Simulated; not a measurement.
Relaxation of MoN (multiplicity 6). Method: r2SCAN/def2-TZVP with def2 ECPs, unrestricted.

Input:
```yaml
crystal:
  periodic: [false, false, false]
  atoms:
    - { symbol: Mo, position_ang: [-0.0221, -0.0147, -1.1058] }
    - { symbol: N, position_ang: [0.0221, 0.0147, 1.1058] }
basis:
  gaussian: { orbitals: def2-TZVP }
hamiltonian:
  xc: r2scan
magnetization:
  spin_polarized: true
  initial_magnetization: 5
relax:
  f_tol: 0.004
  max_steps: 150
  escape_saddle: false
```

Output:

```
[...]
integrals: 0.02 GiB planned
463 factors; their error is unknown
mean field: 0.21 GiB planned
mean field evaluation 1: about -3331.8908 eV, gradient 3.8e1 eV
mean field evaluation 2: about -3227.1131 eV, gradient 9.3e1 eV
mean field evaluation 4: about -3340.1189 eV, gradient 1.1e1 eV
mean field evaluation 8: about -3341.0875 eV, gradient 2.4e0 eV
mean field evaluation 16: about -3341.1192 eV, gradient 6.4e-4 eV
mean field evaluation 32: about -3300.1517 eV, gradient 5.0e1 eV
mean field evaluation 64: about -3341.1192 eV, gradient 2.0e-4 eV
mean field evaluation 96: about -3341.1140 eV, gradient 7.8e-1 eV
mean field evaluation 128: about -3341.1192 eV, gradient 2.3e-4 eV
mean field evaluation 160: about -3339.2836 eV, gradient 1.5e0 eV
mean field evaluation 192: about -3341.0861 eV, gradient 1.1e0 eV
mean field evaluation 224: about -3340.0068 eV, gradient 3.2e0 eV
mean field -3341.11922003 eV, -122.7838666443 hartree, gradient 6.7e-6 eV, S^2 9.494501; 14 other end points of the search recorded, 0 dependent functions left out
the calculation of the forces begins
reference -3341.11924289 eV, -122.7838674841 hartree; 13, 8 occupied and 58, 63 virtual orbitals, 463 factors
relax step   1: F+E_penalty+E_count = -3341.11922003 eV  Δ(F+E_penalty+E_count) = +0.000e0 eV  max|allowed force component| = 2.911e0 eV/Å  Δτ_max = 0.0000 Å  (502 SCF iters, accepted)
these checks for a lower state are left out or cut short: starts, cluster_reference, orbital_swaps, neighbouring_geometries, increment
integrals: 0.02 GiB planned
463 factors; their error is unknown
mean field: 0.21 GiB planned
mean field -3341.90899489 eV, -122.8128903348 hartree, gradient 2.2e-5 eV, S^2 8.891903; 0 other end points of the search recorded, 0 dependent functions left out
the calculation of the forces begins
reference -3341.90901813 eV, -122.8128911890 hartree; 13, 8 occupied and 58, 63 virtual orbitals, 463 factors
relax step   2: F+E_penalty+E_count = -3341.90899489 eV  Δ(F+E_penalty+E_count) = -7.898e-1 eV  max|allowed force component| = 3.895e-1 eV/Å  Δτ_max = 0.1736 Å  (57 SCF iters, accepted)
these checks for a lower state are left out or cut short: starts, cluster_reference, orbital_swaps, neighbouring_geometries, increment
integrals: 0.02 GiB planned
463 factors; their error is unknown
mean field: 0.21 GiB planned
mean field -3341.90884176 eV, -122.8128847073 hartree, gradient 2.2e-5 eV, S^2 8.861041; 0 other end points of the search recorded, 0 dependent functions left out
the calculation of the forces begins
reference -3341.90886497 eV, -122.8128855603 hartree; 13, 8 occupied and 58, 63 virtual orbitals, 463 factors
relax step   3: F+E_penalty+E_count = -3341.90884176 eV  Δ(F+E_penalty+E_count) = +1.531e-4 eV  max|allowed force component| = 4.268e-1 eV/Å  Δτ_max = 0.0158 Å  (48 SCF iters, rejected (line search))
these checks for a lower state are left out or cut short: starts, cluster_reference, orbital_swaps, neighbouring_geometries, increment
integrals: 0.02 GiB planned
463 factors; their error is unknown
mean field: 0.21 GiB planned
mean field evaluation 256: about -3341.9121 eV, gradient 2.7e-5 eV
mean field -3341.91214025 eV, -122.8130059247 hartree, gradient 2.7e-5 eV, S^2 8.876319; 0 other end points of the search recorded, 0 dependent functions left out
the calculation of the forces begins
reference -3341.91216348 eV, -122.8130067784 hartree; 13, 8 occupied and 58, 63 virtual orbitals, 463 factors
relax step   4: F+E_penalty+E_count = -3341.91214025 eV  Δ(F+E_penalty+E_count) = -3.145e-3 eV  max|allowed force component| = 2.330e-2 eV/Å  Δτ_max = 0.0075 Å  (47 SCF iters, accepted)
these checks for a lower state are left out or cut short: starts, cluster_reference, orbital_swaps, neighbouring_geometries, increment
integrals: 0.02 GiB planned
463 factors; their error is unknown
mean field: 0.21 GiB planned
mean field -3341.91215082 eV, -122.8130063131 hartree, gradient 1.4e-5 eV, S^2 8.875409; 0 other end points of the search recorded, 0 dependent functions left out
the calculation of the forces begins
reference -3341.91217404 eV, -122.8130071667 hartree; 13, 8 occupied and 58, 63 virtual orbitals, 463 factors
relax step   5: F+E_penalty+E_count = -3341.91215082 eV  Δ(F+E_penalty+E_count) = -1.057e-5 eV  max|allowed force component| = 6.525e-4 eV/Å  Δτ_max = 0.0005 Å  (50 SCF iters, accepted)
integrals: 0.02 GiB planned
463 factors; their error is unknown
mean field: 0.21 GiB planned
mean field evaluation 288: about -3341.9122 eV, gradient 3.3e-5 eV
mean field evaluation 320: about -3341.6404 eV, gradient 6.1e0 eV
mean field -3341.91215082 eV, -122.8130063131 hartree, gradient 2.6e-5 eV, S^2 8.875409; 7 other end points of the search recorded, 0 dependent functions left out
the calculation of the forces begins
reference -3341.91217404 eV, -122.8130071667 hartree; 13, 8 occupied and 58, 63 virtual orbitals, 463 factors
Total energy: -3341.91217404 eV, -122.8130071667 hartree
Atom 0 at    -0.018471    -0.012286    -0.924235 Å, force    -0.000013    -0.000009    -0.000653 eV/Å
Atom 1 at     0.018471     0.012286     0.924235 Å, force     0.000013     0.000009     0.000653 eV/Å
Dipole moment:    -0.013856    -0.009217    -0.693313 e Å
```

Vibrations at the relaxed geometry, end of the output:

```
the calculation of the forces begins
reference -3341.91209549 eV, -122.8130042799 hartree; 13, 8 occupied and 58, 63 virtual orbitals, 463 factors
these checks for a lower state are left out or cut short: stability, starts, cluster_reference, orbital_swaps, neighbouring_geometries, increment
integrals: 0.02 GiB planned
463 factors; their error is unknown
mean field: 0.21 GiB planned
mean field -3341.91206814 eV, -122.8130032750 hartree, gradient 2.5e-6 eV, S^2 8.873002; 0 other end points of the search recorded, 0 dependent functions left out
the calculation of the forces begins
reference -3341.91209137 eV, -122.8130041285 hartree; 13, 8 occupied and 58, 63 virtual orbitals, 463 factors
Total energy: -3341.91217404 eV, -122.8130071667 hartree
Atom 0 at    -0.018471    -0.012286    -0.924235 Å, force    -0.000013    -0.000009    -0.000668 eV/Å
Atom 1 at     0.018471     0.012286     0.924235 Å, force     0.000013     0.000009     0.000668 eV/Å
Dipole moment:    -0.013856    -0.009217    -0.693309 e Å
Vibrations: 757.58 cm⁻¹, zero-point energy 0.046964 eV
```

Outcome: the intended bonds are there; minimum. <S²> is 8.88 against 8.75 for a pure state. Spin–orbit coupling is left out, which matters for heavy atoms. At this level the state lies 66.0 kcal/mol above the end found at multiplicity 4. Bonds are judged by distance (1.2 times the sum of covalent radii, 1.32 for bridging hydrogen, 1.5 where pieces are held stiffly; atoms across a flat four-ring of two O, N, S or halogen bridges, and doubly bridged s-block atoms, are not joined).
